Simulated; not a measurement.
Reaction (ligand exchange at the Sn–N bond): `O=C=[N][SnH]([F])[F]` + HI → `[F][SnH]([F])[I]` + `N=C=O`

Program: an electronic-structure code. Geometries: PBE0-D4/def2-TZVP. ΔE: electronic, gas phase. CCSD(T)/CBS adds triple-zeta CCSD(T) − MP2 to the extrapolated MP2 energy (def2 sets, frozen cores). This one scheme is used for every species. Functionals use def2-TZVPP. def2 core potentials past Kr. For I, Sn outer-core shells are correlated without core-valence functions, which leaves a few kJ/mol of doubt a bond. One conformer a species, not always the lowest.

`O=C=[N][SnH]([F])[F]`:

```xyz
7

O     1.026   -2.718   -0.762
C     0.328   -1.814   -0.556
N    -0.466   -0.924   -0.367
Sn   -0.375    0.952    0.264
F     0.485    0.920    1.956
F     0.862    1.849   -0.861
H    -1.860    1.736    0.324
```

HI:

Z-matrix (Å, degrees):
```
I
H 1 1.610
```

`[F][SnH]([F])[I]`:

```xyz
5

F     1.380   -1.105   -0.661
Sn   -0.008   -0.089    0.150
F    -1.582   -0.804   -0.643
I     0.240    2.402   -0.658
H    -0.030   -0.404    1.812
```

`N=C=O`:

Cartesian coordinates in Å:
```
N -0.020 -0.539 0.543
C -0.251 0.259 -0.334
O -0.607 0.982 -1.169
H 0.879 -0.702 0.960
```

```json
{"level": "PBE-D4", "ΔE (kcal/mol)": "-17.6"}
{"level": "PBE-QIDH", "ΔE (kcal/mol)": "-15.0"}
{"level": "r2SCAN0", "ΔE (kcal/mol)": "-16.4"}
{"level": "SCS-MP2/def2-QZVPP", "ΔE (kcal/mol)": "-14.3"}
```

Problem. What does CCSD(T)/CBS give? (An estimate is asked.)

Solution. Computed: -15.5 kcal/mol. The listed levels differ from it by -2.1, 0.5, -0.9, 1.2 kcal/mol.

Largest T1 diagnostic among the species: 0.018.

From BLYP to BHLYP (50 % exact exchange), in def2-TZVPP and without D4, ΔE moves by +1.7 kcal/mol. Leaving LDA and LC-ωPBE aside and taking each functional with its dispersion term where it has one, the values, not all of them listed here, spread over 3.3 kcal/mol, from PBE-D4 to B97M-V.

CCSD(T)/CBS has its own doubt, a few kJ/mol and more with outer-core shells, so smaller differences from it don't rank the levels.

Wall times of runs on species here (2 to 7 atoms): PBE-D4/def2-TZVPP single point (4 runs), 0.4 to 2.6 s each on 2 threads; CCSD(T)/def2-TZVPP single point (4 runs), 0.8 to 3.7 s each on 2 threads, plus one NVIDIA H100 GPU for 2 of the runs; B97M-V/def2-TZVPP single point (4 runs), 0.9 to 7.5 s each on 2 threads; PBE0-D4/def2-TZVP vibrational analysis (4 runs), 3.6 to 81 s each on 2 threads, plus one NVIDIA H100 GPU for one of the runs. The processor was AMD EPYC 7R13 (where recorded). Some hosts and some GPUs were shared, so the times are rough. The program was a development build.
